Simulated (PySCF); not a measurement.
**Cost of excited-state runs on `[Cl][Co]([Cl])(<-[O]1CCCC1)<-[O]1CCCC1`, C$_{8}$H$_{16}$Cl$_{2}$CoO$_{2}$, quartet**

Geometry:
```tsv
atom	x (Å)	y (Å)	z (Å)
Co1	1.533	0.007	1.085
Cl2	0.867	-0.276	2.994
Cl3	3.115	0.295	-0.172
O4	0.170	1.725	0.444
C5	0.677	2.955	-0.081
C6	-0.539	3.852	-0.285
C7	-1.429	3.418	0.877
C8	-1.163	1.916	0.930
H9	1.221	2.727	-1.000
H10	1.372	3.396	0.644
H11	-0.279	4.908	-0.255
H12	-1.021	3.630	-1.238
H13	-1.101	3.894	1.801
H14	-2.481	3.642	0.718
H15	-1.232	1.500	1.937
H16	-1.845	1.368	0.268
O17	0.494	-1.726	0.018
C18	0.173	-2.955	0.675
C19	-0.442	-3.848	-0.397
C20	0.353	-3.424	-1.630
C21	0.512	-1.923	-1.400
H22	-0.501	-2.724	1.503
H23	1.092	-3.401	1.076
H24	-0.337	-4.904	-0.161
H25	-1.500	-3.614	-0.527
H26	1.328	-3.912	-1.635
H27	-0.157	-3.642	-2.565
H28	1.447	-1.522	-1.798
H29	-0.328	-1.363	-1.828
```

PySCF with density fitting, on 1 thread of an Arm Neoverse V2, shared host. Command: `OMP_NUM_THREADS=1 python excited_run.py task.json out`

(1) How long does this run take, and how much memory?
- open-shell absorption, BP86/def2-SVP (def2-TZVP on Co); 15 states; Tamm-Dancoff

Answers

(1) 
| run | level | basis functions | wall time | peak memory (GiB) |
| --- | --- | --- | --- | --- |
| open-shell absorption | BP86/def2-SVP (def2-TZVP on Co) | 301 | 8.5 min | 0.9 |

Times from a shared host are rough.
